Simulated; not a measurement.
All-electron atom: Th3+ in [Rn] 5f1 (the NIST ground configuration).

Calculated with a radial shooting solver on a logarithmic mesh with Libxc functionals: scalar-relativistic Kohn-Sham, SCAN, spin-polarised, spherical densities, finite nucleus; open shells are filled with parallel spins first (spin-orbit coupling, left out, can overturn this in heavy ions); meta-GGA in the generalised Kohn-Sham scheme; Fermi nuclear charge, rms radius 5.7848 fm.

Energy parts (eV):
| part | energy |
|---|---|
| total | -719365.40 |
| kinetic | 837647.94 |
| electron-nucleus | -1811739.94 |
| Hartree | 267095.99 |
| exchange-correlation | -12369.38 |

Orbitals (lengths in bohr, moments of r in powers of bohr; r(max) is where P^2 peaks):
orbital  occ.  eigenvalue (eV)    r(max)       <r^4>      <r^2>
1s down     1        -110049.8  0.008451   2.203e-07  0.0002786
1s up       1        -110049.8  0.008451   2.203e-07  0.0002786
2s up       1        -20457.82   0.04992  0.00003045   0.004170
2s down     1        -20457.82   0.04992  0.00003045   0.004170
2p up       3        -17129.36   0.04242  0.00002716   0.003689
2p down     3        -17129.36   0.04242  0.00002716   0.003689
3s up       1        -5156.277    0.1410    0.001075    0.02669
3s down     1        -5156.209    0.1410    0.001075    0.02669
3p up       3        -4222.667    0.1433    0.001264    0.02841
3p down     3        -4222.592    0.1433    0.001264    0.02841
3d up       5        -3380.615    0.1172   0.0009775    0.02367
3d down     5        -3380.551    0.1172   0.0009774    0.02367
4s up       1        -1317.651    0.3149     0.02200     0.1240
4s down     1        -1317.591    0.3149     0.02200     0.1240
4p up       3        -1011.152    0.3352     0.03025     0.1439
4p down     3        -1011.096    0.3352     0.03025     0.1439
4d up       5        -691.1668    0.3389     0.03859     0.1580
4d down     5        -691.0984    0.3389     0.03859     0.1580
4f up       7        -349.8405    0.2967     0.04699     0.1611
4f down     7        -349.7346    0.2967     0.04695     0.1611
5s up       1        -304.5139    0.6605      0.4183     0.5458
5s down     1        -304.3668    0.6605      0.4180     0.5456
5p up       3        -211.5094    0.7332      0.6882     0.6929
5p down     3        -211.2584    0.7328      0.6873     0.6922
5d up       5        -110.3135    0.8330       1.493     0.9888
5d down     5        -109.8284    0.8322       1.492     0.9875
6s up       1         -66.0890     1.421       10.21      2.680
6s down     1         -65.6655     1.423       10.41      2.702
6p up       3         -43.5789     1.689       21.81      3.885
6p down     3         -43.1620     1.685       21.97      3.899
5f up       1         -22.5022     1.164       17.79      2.982

The highest occupied level is 5f up at -22.502 eV. For comparison, the ionisation energy in NIST's Atomic Spectra Database is 28.65 eV (measured). In exact Kohn-Sham theory the highest level is minus the ionisation energy, but local and semilocal functionals leave it too shallow, through self-interaction and a potential that decays too fast; potentials with the right tail come closer. The spin density at the nucleus is 4.944 e/bohr^3 (1s 0.041, 2s -0.286, 3s -1.790, 4s 1.279, 5s -2.798, 6s 8.497). Spin moment in Bohr magnetons: 1.

Empty levels of this run are not shown, since the potential may be unsettled where no density lies.

Timing: the calculation behind this needed 0.34 s on one thread (processor not recorded).
